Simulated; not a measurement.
Consider the ligand exchange at the Si–N bond: `C[Si](C)(N)S` + HCl → `C[Si](C)(S)Cl` + NH₃.

Gas-phase electronic energies from the program, PBE0-D4/def2-TZVP geometries. CCSD(T)/CBS adds triple-zeta CCSD(T) − MP2 to the extrapolated MP2 energy (def2 sets, frozen cores). This one scheme is used for every species. Functionals use def2-TZVPP. B3LYP here is the variant with VWN-RPA as its local correlation; programs differ in this. Each species was taken in one conformer, which may not be the lowest.

```csv
level,ΔE (kJ/mol),difference from CCSD(T)/CBS
PBE-D4,-55.7,-3.8
r2SCAN-D4,-54.6,-2.7
PBE0-D4,-55.0,-3.1
B3LYP-D4,-51.4,0.5
ωB97X-V,-52.5,-0.6
ωB97M-V,-52.7,-0.8
B2PLYP,-51.6,0.3
PBE,-55.6,-3.7
r2SCAN,-54.8,-2.9
PBE0,-55.0,-3.1
B3LYP,-51.0,0.9
HF/def2-TZVPP,-49.9,2.0
MP2/def2-TZVPP,-53.3,-1.4
SCS-MP2/def2-TZVPP,-51.0,0.9
CCSD/def2-TZVPP,-47.5,4.4
CCSD(T)/def2-TZVPP,-48.5,3.4
HF/def2-QZVPP,-49.3,2.6
MP2/def2-QZVPP,-55.0,-3.1
SCS-MP2/def2-QZVPP,-52.6,-0.7
HF/CBS(def2),-49.2,2.7
MP2/CBS(def2),-56.7,-4.8
CCSD/CBS(def2),-50.9,1.0
CCSD(T)/CBS,-51.9,0
```

Largest T1 diagnostic among the species: 0.010.

CCSD(T)/CBS has its own doubt, a few kJ/mol and more with outer-core shells, so smaller differences from it don't rank the levels.

Wall times of runs on species here (2 to 14 atoms): B97M-V/def2-TZVPP single point (3 runs), 0.7 to 7.5 s each; CCSD(T)/def2-TZVPP single point (4 runs), 0.25 s to 15 min each. They ran on 2 to 4 threads of various AMD EPYC and Arm Neoverse processors (where recorded). Some hosts were shared with other jobs. The program was a development build.
